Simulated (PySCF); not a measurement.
A PySCF script (with the pyscf-properties extension) for the NMR shieldings of `InChI=1S/C3H12Ge2O/c1-3(4)5-6-2/h3H,5H2,1-2,4H3/t3-/m0/s1`, on a GFN2-xTB geometry:

```python
import basis_set_exchange as bse
import numpy as np
from pyscf import gto, dft
from pyscf.prop import nmr

atoms = """
C     2.864433    0.412110    0.073270
O     1.486163    0.338143   -0.200957
Ge    0.591729   -1.147196   -0.581842
C    -1.183633   -0.329042   -0.867915
C    -2.268199   -0.963915   -0.002995
Ge   -1.012472    1.616566   -0.500396
H     3.098761   -0.042548    1.039614
H     3.138134    1.467429    0.099706
H     3.451663   -0.090435   -0.700664
H     1.315657   -1.805911   -1.750061
H     0.714324   -2.091692    0.607755
H    -1.455241   -0.446836   -1.920030
H    -2.407911   -2.016147   -0.254403
H    -3.218726   -0.447297   -0.143341
H    -2.001601   -0.900148    1.051279
H    -2.386139    2.212705   -0.694385
H    -0.102131    2.328353   -1.440557
H    -0.633569    1.912179    0.909505
"""
names = dict.fromkeys(["C", "O", "Ge", "H"], "pcSseg-1")
basis = {el: gto.basis.parse(bse.get_basis(n, elements=[el], fmt="nwchem")) for el, n in names.items()}
mol = gto.M(atom=atoms, basis=basis, charge=0, verbose=0)
mf = dft.RKS(mol, xc="PBE0")
mf.grids.level = 2
mf.grids.alignment = dft.numint.BLKSIZE   # the property module wants whole blocks of grid points
mf.conv_tol = 1e-9
mf.kernel()

calc = nmr.RKS(mf)   # GIAO
C = mf.mo_coeff
Co = C[:, mf.mo_occ > 0]
resp = mf.gen_response(singlet=True, hermi=2)
def vind(x):   # induced exchange potential for any number of trial vectors
    d = np.einsum("pi,xij,qj->xpq", C, 2 * x.reshape(-1, C.shape[1], Co.shape[1]), Co, optimize=True)
    return np.einsum("xpq,pi,qj->xij", resp(d - d.transpose(0, 2, 1)), C, Co, optimize=True).ravel()
mo1, _ = nmr.rhf.solve_mo1(calc, with_cphf=vind)
sigma = calc.kernel(mo1)
for i, s in enumerate(sigma):   # ppm
    w = np.linalg.eigvalsh((s + s.T) / 2)
    print("%2d %-2s iso %8.1f  s11 %8.1f  s22 %8.1f  s33 %8.1f" % (i, mol.atom_pure_symbol(i), w.mean(), *w))
```

Q: What are the results?

A: 
```
 0 C  iso    129.7  s11    100.8  s22    101.7  s33    186.7
 1 O  iso    328.4  s11    291.1  s22    309.5  s33    384.6
 2 Ge iso   1324.7  s11   1209.0  s22   1285.8  s33   1479.5
 3 C  iso    175.5  s11    153.3  s22    183.6  s33    189.7
 4 C  iso    169.9  s11    157.7  s22    165.6  s33    186.4
 5 Ge iso   1547.3  s11   1472.8  s22   1484.9  s33   1684.3
 6 H  iso     28.1  s11     23.5  s22     25.0  s33     35.7
 7 H  iso     27.7  s11     22.8  s22     25.3  s33     35.1
 8 H  iso     28.2  s11     23.6  s22     25.1  s33     35.9
 9 H  iso     26.5  s11     20.3  s22     21.2  s33     38.0
10 H  iso     26.7  s11     20.8  s22     21.7  s33     37.5
11 H  iso     30.3  s11     26.6  s22     27.2  s33     37.1
12 H  iso     30.1  s11     24.4  s22     27.5  s33     38.5
13 H  iso     30.1  s11     24.4  s22     28.2  s33     37.9
14 H  iso     30.4  s11     26.0  s22     28.5  s33     36.6
15 H  iso     28.3  s11     21.5  s22     23.0  s33     40.4
16 H  iso     27.9  s11     20.5  s22     24.1  s33     39.2
17 H  iso     28.1  s11     21.3  s22     24.4  s33     38.7
```

These numbers come from an equivalent density-fitted implementation of the same equations, which agrees with the script to about 0.01 ppm for H and up to a few tenths of a ppm for heavy atoms, so last digits may differ.

Relativistic effects, spin–orbit coupling among them, are left out; they matter for Ge and for the light atoms bonded to it.

Size and cost of the density-fitted run: 210 basis functions, 2.5 min wall time on 1 thread of an Intel Xeon, shared host; peak memory 1.1 GiB.
